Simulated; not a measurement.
C2H9GaTe⁺, that is Ga(TeMe2)H3 with one electron fewer. Charge 1, multiplicity 2. Geometry PBE-D4/def2-SVP, that of the neutral singlet; atoms count from 1.

```xyz
13

Ga   -1.9703    0.5145    0.9096
Te   -0.2810   -1.0881   -0.6316
C     1.3106   -1.1250    0.8405
C     0.5475    0.5871   -1.7309
H     1.3717   -0.1198    1.2967
H     2.2601   -1.4149    0.3553
H     1.0265   -1.8704    1.6062
H     0.6937    1.4205   -1.0193
H     1.4962    0.2857   -2.2107
H    -0.1984    0.8712   -2.4962
H    -2.4435   -0.5592    1.9795
H    -2.9865    0.9539   -0.2301
H    -0.8268    1.5445    1.3310
```

In the def2 sets Te takes a core potential; there is no spin–orbit coupling.

Q: Estimate the Mulliken populations from the PBE0/def2-TZVP orbitals of the program.

A: 
| atom | charge (e) | spin (α − β) |
| --- | --- | --- |
| Ga1 | 0.04 | 0.07 |
| Te2 | 0.67 | 0.86 |
| C3 | -0.47 | -0.04 |
| C4 | -0.47 | -0.04 |
| H5 | 0.21 | 0.02 |
| H6 | 0.21 | 0.01 |
| H7 | 0.22 | 0.00 |
| H8 | 0.21 | 0.02 |
| H9 | 0.21 | 0.01 |
| H10 | 0.22 | 0.00 |
| H11 | -0.02 | 0.01 |
| H12 | -0.02 | 0.02 |
| H13 | -0.02 | 0.06 |
Mulliken values depend strongly on the basis.

Q: Where does the spin sit?

A: Summed by element: Ga 0.07, Te 0.86, C -0.07, H 0.15, of 1 unpaired in all. Largest on single atoms: Te2 0.86, Ga1 0.07, H13 0.06.

Q: And the Mayer bond orders between heavy atoms (over 0.3)?

A: Ga1–Te2 0.35 (2.79 Å); Te2–C3 1.03 (2.17 Å); Te2–C4 1.03 (2.17 Å).
